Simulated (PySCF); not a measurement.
H2CdSe2 (SMILES [SeH][Cd][SeH]), singlet, geometry from GFN2-xTB (such geometries of metal compounds can be far from the true shape) (core potentials on Cd).

Here is a job for PySCF.
```python
from pyscf import gto, scf, dft

mol = gto.M(
    atom='''
Cd    0.481645   -0.468687   -0.215221
Se    0.217902    1.665158   -1.453803
H     1.369716    1.661790   -2.305571
Se   -0.919324   -0.982606    1.767231
H    -0.640310   -2.371574    1.979639
''',
    basis='def2-sv(p)',
    ecp={'Cd': 'def2-sv(p)'},
    charge=0,
    spin=0,
    verbose=4,
    max_memory=1800,
)

mf = dft.RKS(mol)
mf.xc = 'r2scan'
mf = mf.density_fit(auxbasis='def2-universal-jkfit')
mf.kernel()
```

Problem. What does this run give for the HOMO-LUMO gap, nuclear repulsion energy?

Solution. 
| Property | Result |
|---|---|
| HOMO-LUMO gap | 2.27 eV |
| nuclear repulsion energy | 470.2849 Eh |
